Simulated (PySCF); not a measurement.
Species: Ga(SMe2)Et3, C₈H₂₁GaS.
SMILES: `C[CH2][Ga]([CH2]C)([CH2]C)<-[S](C)C`

The closed-shell ground state was solved at several levels (PySCF, density fitting, gas phase). Isolated species at its PBE0-D3(BJ)/def2-SVP geometry (one conformer only). The calculation is non-relativistic and has no spin–orbit coupling, an omission that weighs most on gallium.

```csv
level,basis functions,HOMO (eV),LUMO (eV),gap (eV),dipole (D)
PBE0/def2-SVPD,393,-6.36,0.13,6.49,3.71
PBE/pcSseg-1 (pcSseg-2 on Ga),328,-5.15,-0.62,4.53,3.65
PBE0/pcSseg-1 (pcSseg-2 on Ga),328,-6.35,0.33,6.68,3.73
```

Problem. Estimate the row for B3LYP/pcSseg-1 (pcSseg-2 on Ga), a basis of 328 functions; the other rows only guide the guess.

Solution. HOMO -6.13 eV, LUMO 0.10 eV, gap 6.23 eV, dipole 3.70 D.

Problem. Over all these levels, which gives the widest orbital gap and which the narrowest?

Solution. PBE0/pcSseg-1 (pcSseg-2 on Ga) (global hybrid, 25 % exact exchange) has the widest, 6.68 eV, and PBE/pcSseg-1 (pcSseg-2 on Ga) (GGA) the narrowest, 4.53 eV. The two share the basis. From the narrowest to the widest the HOMO moves by -1.20 eV and the LUMO by +0.95 eV.

Problem. In the pcSseg-1 (pcSseg-2 on Ga) basis, how does the gap go with the fixed share of exact exchange?

Solution. PBE (0 %) 4.53 eV; B3LYP (20 %) 6.23 eV; PBE0 (25 %) 6.68 eV. Each rise in the share widens the gap here.

Problem. How far do the dipole and the HOMO energy spread over the levels?

Solution. The dipole runs from 3.65 to 3.73 D (mean 3.70 D) and the HOMO from -6.36 to -5.15 eV.

Wall-clock times with 31 atoms in the input: B3LYP/pcSseg-1 Ga:pcSseg-2 NMR shielding, 54 s; PBE/pcSseg-1 Ga:pcSseg-2 NMR shielding, 60 s; PBE0/pcSseg-1 Ga:pcSseg-2 NMR shielding, 68 s; TDDFT PBE0/def2-SVPD, 1.9 min. They ran on 2 threads of Intel Xeon 6975P-C. The times give a sense of scale, and aren't a controlled comparison. The hosts were shared, so the times are rough.
